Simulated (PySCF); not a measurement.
Correlation energy of Pu⁸³⁺ (plutonium, charge +83)

[Ne] 3s1, 2S determinant. All numbers are calculated (PySCF 2.14, the non-relativistic Hamiltonian (point nucleus), in an uncontracted even-tempered set (16 s from 31 bohr⁻², ratio 2.5; 10 p from 40 bohr⁻², ratio 2.5; 4 d from 140 bohr⁻², ratio 2.7; 4 f from 220 bohr⁻², ratio 2.7)). Frozen: 1s2; 9 electrons correlated; the 17 highest virtual orbitals of each spin left out.

| level | correlation energy (mhartree) |
| --- | --- |
| CCSD | -322.03 |
| (T) | -0.03 |
| CCSD(T) | -322.06 |

Diagnostics: T1 = 2.1e-05, D1 = 0.0001, largest double amplitude 0.001.

A non-relativistic calculation at this Z misses sizeable relativistic shifts.

Cost of the coupled-cluster step: roughly 10 core-seconds, for 9 correlated electrons.

Iterations:

```
CC2 = 0
CCSD nocc = (np.int64(5), np.int64(4)), nmo = (76, 76)
frozen orbitals [[0, 77, 78, 79, 80, 81, 82, 83, 84, 85, 86, 87, 88, 89, 90, 91, 92, 93], [0, 77, 78, 79, 80, 81, 82, 83, 84, 85, 86, 87, 88, 89, 90, 91, 92, 93]]
max_cycle = 100
direct = 0
conv_tol = 1e-08
conv_tol_normt = 1e-06
diis_space = 8
diis_start_cycle = 0
Init t2, MP2 energy = -0.321195810760853
Init E_corr(UCCSD) = -0.321195810760858
cycle = 1  E_corr(UCCSD) = -0.322014484569044  dE = -0.000818673808  norm(t1,t2) = 0.000127256
cycle = 2  E_corr(UCCSD) = -0.322029417647045  dE = -1.4933078e-05  norm(t1,t2) = 2.97108e-06
cycle = 3  E_corr(UCCSD) = -0.322029641179103  dE = -2.23532058e-07  norm(t1,t2) = 8.67346e-08
cycle = 4  E_corr(UCCSD) = -0.322029640597417  dE = 5.81685977e-10  norm(t1,t2) = 3.0243e-10
UCCSD converged
E(UCCSD) = -17275.109520208  E_corr = -0.3220296405974167
UCCSD(T) correction = -2.84681413335826e-05
```

At this charge a non-relativistic calculation is a model, useful for the Z dependence of the correlation energy.
